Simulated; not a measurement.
Values are calculated unless marked as measured or tabulated.
Ar4+, 14 electrons, occupied as [He] 2s2 2p5.75 3s2 3p2.25 (fractional occupations, a model configuration). Level of theory: Dirac Kohn-Sham, PBEsol, spin-unpolarised, spherical densities, finite nucleus; open shells are shared between the two j in proportion to 2j + 1; Fermi nuclear charge, rms radius 3.4274 fm (a radial shooting solver on a logarithmic mesh with Libxc functionals).

Unscreened Slater integrals over Kohn-Sham orbitals (hartree). Large and small components are both included.

\begin{tabular}{lr}
integral & value \\ \hline
F0(3p3/2,3p3/2) & 0.68312 \\
F2(3p3/2,3p3/2) & 0.34885 \\
F0(3p3/2,3p1/2) & 0.68441 \\
G2(3p3/2,3p1/2) & 0.34938 \\
F0(3p3/2,3s1/2) & 0.70270 \\
G1(3p3/2,3s1/2) & 0.47121 \\
F0(3p3/2,2p3/2) & 0.92046 \\
F2(3p3/2,2p3/2) & 0.18179 \\
G0(3p3/2,2p3/2) & 0.074001 \\
G2(3p3/2,2p3/2) & 0.075737 \\
F0(3p1/2,3p1/2) & 0.68570 \\
F0(3p1/2,3s1/2) & 0.70410 \\
G1(3p1/2,3s1/2) & 0.47219 \\
F0(3p1/2,2p3/2) & 0.92358 \\
G2(3p1/2,2p3/2) & 0.075686 \\
F0(3s1/2,3s1/2) & 0.72448 \\
F0(3s1/2,2p3/2) & 0.95692 \\
G1(3s1/2,2p3/2) & 0.080196 \\
F0(2p3/2,2p3/2) & 2.4541 \\
F2(2p3/2,2p3/2) & 1.1443 \\
\end{tabular}

Cost: the run behind this took 0.06 s of wall time on one thread (processor not recorded).
